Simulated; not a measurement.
Reactions of C3H9FGeO, SMILES `CC[O][GeH]([CH3])[F]`.

Computed with an electronic-structure code on PBE0-D4/def2-TZVP structures; ΔE is electronic, products minus reactants. CBS: MP2 limit from def2 TZ/QZ plus the TZ coupled-cluster correction, frozen cores. This one scheme is used for every species. Functionals use def2-TZVPP. B3LYP here is the variant with VWN-RPA as its local correlation; programs differ in this. For Ga, Ge outer-core shells are correlated without core-valence functions, which leaves a few kJ/mol of doubt a bond. Scalar relativity is left out up to krypton. Each species was taken in one conformer, which may not be the lowest.

```tsv
reaction	ωB97M-V (eV)	B3LYP-D4 (eV)	ωB97X-V (eV)	HF/CBS(def2) (eV)
`CC[O][GeH]([CH3])[F]` + H₂ → ethane + `[CH3][GeH]([OH])[F]`	-1.04	-1.02	-1.02	-1.19
`CC[O][GeH]([CH3])[F]` + `N=C=O` → `[CH3][GeH]([F])[N]=C=O` + ethanol	-0.08	-0.06	-0.08	-0.20
`CC[O][GeH]([CH3])[F]` + tert-butylamine → `[CH3][GeH]([F])[NH]C(C)(C)C` + ethanol	0.25	0.27	0.27	0.44
`CC[O][GeH]([CH3])[F]` + `BC=NB` → `[BH2][GeH]([CH3])[F]` + `B/N=C\OCC`	0.86	0.87	0.80	0.87
`CC[O][GeH]([CH3])[F]` + `[OH][GaH2]` → `CC[O][GaH2]` + `[CH3][GeH]([OH])[F]`	0.10	0.08	0.10	0.12
`CC[O][GeH]([CH3])[F]` + H–F → `[CH3][GeH]([F])[F]` + ethanol	-0.32	-0.30	-0.33	-0.44
```

**Question.** Give the CCSD(T)/CBS values in the same order. (Estimate.)

**Answer.** The calculation gave: -1.04, -0.08, 0.24, 0.91, 0.10, -0.22 eV.

Largest T1 diagnostic: 0.018, for `N=C=O`.

Wall-clock times of runs on species here (2 to 22 atoms): PBE0-D4/def2-TZVPP single point (16 runs), 0.05 to 6.5 s each on 2 to 6 threads, plus one NVIDIA H100 GPU for 2 of the runs; PBE0-D4/def2-TZVP vibrational analysis (12 runs), 0.15 s to 5.1 min each on 2 to 4 threads. They ran on various AMD EPYC, Arm Neoverse and Intel Xeon processors (where recorded). Some hosts and some GPUs were shared with other jobs. The program was a development build.
